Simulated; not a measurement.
Harmonic frequencies (cm⁻¹) at PBE0-D4/def2-TZVP from the program: 22, 81, 93, 224, 238, 372, 562, 622, 1130, 1175, 1196, 1475, 1488, 1498, 2693, 3004, 3067, 3078.

Each molecule was computed in one conformer, which needn't be the lowest.

Q: Which molecule is it?
A. `C[O][Ga][SH]`•
B. `[OH][GeH][GeH3]`•
C. `[CH2]C(F)F`•
D. `CO[Si](F)Cl`•

A: A.

Wall-clock times of runs on species here: PBE0-D4/def2-TZVP vibrational analysis (4 runs), 66 s to 1.9 min each. They ran on 2 to 4 threads of AMD EPYC 7R13 or Intel Xeon 6975P-C (where recorded). Some shared hosts; development build.
